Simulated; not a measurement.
Reactions of C$_{2}$H$_{6}$F$_{2}$Sn, SMILES `FC[CH](F)[SnH3]`.

Gas-phase electronic energies from the program, PBE0-D4/def2-TZVP geometries. CBS: MP2 limit from def2 TZ/QZ plus the TZ coupled-cluster correction, frozen cores. This one scheme is used for every species, atoms too. DFT in def2-TZVPP. No spin–orbit coupling; open shells (•) take unrestricted orbitals. Spin–orbit coupling would lower the free atoms: a little for C, F; strongly for Sn. Elements past krypton have def2 core potentials. For Br, Sn outer-core shells are correlated without core-valence functions, so the limit isn't a true one: a few kJ/mol of doubt a bond, and 10 to 20 or more in all where bonds break to atoms. Scalar relativity is left out up to krypton. One conformer a species, not always the lowest.

```tsv
reaction	B2PLYP (kcal/mol)
`FC[CH](F)[SnH3]` + H–F → `FCC(F)F` + `[SnH4]`	0.9
`FC[CH](F)[SnH3]` + `C[SiH2]Br` → `C[SiH2][SnH3]` + `FCC(F)Br`	22.3
`FC[CH](F)[SnH3]` → 2 C• + 2 F• + 6 H• + Sn•	852.6
`FC[CH](F)[SnH3]` + `SS` → `FCSS` + `F[CH2][SnH3]`	1.8
`FC[CH](F)[SnH3]` + `C[SiH2]N` → `C[SiH2][NH][SnH3]` + `FCCF`	-9.4
`FC[CH](F)[SnH3]` + H₂ → `F[CH2][SnH3]` + `CF`	-10.3
`FC[CH](F)[SnH3]` + `CCN` → `CC[NH][SnH3]` + `FCCF`	-6.2
`FC[CH](F)[SnH3]` + H₂O → `OC(F)CF` + `[SnH4]`	-0.8
`FC[CH](F)[SnH3]` → `F[CH2][SnH3]` + `[CH]F`	90.6
`FC[CH](F)[SnH3]` + `OBO` → `OB[O][SnH3]` + `FCCF`	-16.3
```

(1) Give the CCSD(T)/CBS values in the same order. (Best estimate.)

Largest T1 diagnostic: 0.018, for `[CH]F`.

Answers

(1) Computed: 5.4, 22.9, 868.3, 2.7, -10.1, -8.5, -6.1, 2.7, 91.5, -15.7 kcal/mol.

Wall-clock times of runs on species here (2 to 13 atoms): PBE0-D4/def2-TZVPP single point (22 runs), 0.05 to 4.9 s each; PBE0-D4/def2-TZVP relaxation (22 runs), 0.15 to 71 s each; CCSD(T)/def2-TZVPP single point (22 runs), 0.1 s to 5.8 min each; PBE0-D4/def2-TZVP vibrational analysis (17 runs), 0.15 s to 3.5 min each. They ran on 2 to 4 threads of various AMD EPYC, Arm Neoverse and Intel Xeon processors (where recorded). Some hosts were shared, and the program was a development build.
